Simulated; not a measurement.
Values are calculated unless marked as measured or tabulated.
All-electron atom: At in [Hg] 6p5.

Code: a radial shooting solver on a logarithmic mesh with Libxc functionals. Model: Dirac Kohn-Sham, relativistic LDA (MacDonald-Vosko exchange, VWN5 correlation), spin-unpolarised, spherical densities, finite nucleus; open shells fill j = l - 1/2 first; Fermi nuclear charge, rms radius 5.5391 fm.

Energy parts (eV):
| part | energy |
|---|---|
| total | -621974.41 |
| kinetic | 730062.91 |
| electron-nucleus | -1580425.75 |
| Hartree | 237977.74 |
| exchange-correlation | -9589.31 |

Orbitals (lengths in bohr, moments of r in powers of bohr; <r^-3> diverges for s and p1/2):
orbital,occ.,eigenvalue (eV),<r^-3>,<r^2>,<r>
1s1/2,2,-94956.31,-,0.0003285,0.01537
2s1/2,2,-17218.69,-,0.004897,0.06387
2p1/2,2,-16578.03,-,0.003423,0.05219
2p3/2,4,-14016.04,26310,0.004596,0.06143
3s1/2,2,-4202.994,-,0.03165,0.1660
3p1/2,2,-3909.065,-,0.02862,0.1565
3p3/2,4,-3330.851,6309,0.03487,0.1733
3d3/2,4,-2846.950,1116,0.02641,0.1500
3d5/2,6,-2724.573,897.0,0.02810,0.1551
4s1/2,2,-988.6732,-,0.1501,0.3644
4p1/2,2,-859.0038,-,0.1512,0.3643
4p3/2,4,-714.2622,1588,0.1812,0.3993
4d3/2,4,-502.4189,257.8,0.1853,0.4006
4d5/2,6,-475.2678,202.1,0.1954,0.4116
4f5/2,6,-197.8650,46.51,0.2045,0.4150
4f7/2,8,-191.3756,43.93,0.2102,0.4208
5s1/2,2,-184.6125,-,0.7005,0.7909
5p1/2,2,-137.9792,-,0.7865,0.8358
5p3/2,4,-108.2317,322.7,0.9571,0.9219
5d3/2,4,-41.6661,38.10,1.400,1.104
5d5/2,6,-37.7471,29.18,1.498,1.142
6s1/2,2,-19.2282,-,4.338,1.961
6p1/2,2,-8.9148,-,6.492,2.379
6p3/2,3,-5.9487,29.78,8.820,2.766

The highest occupied level is 6p3/2 at -5.949 eV. Summed over all electrons, <r^2> = 76.23 bohr^2, which gives a Langevin (diamagnetic) susceptibility term of -60.4 x 10^-6 cm^3/mol.

The calculation behind this took 2.3 s on one thread (processor not recorded).
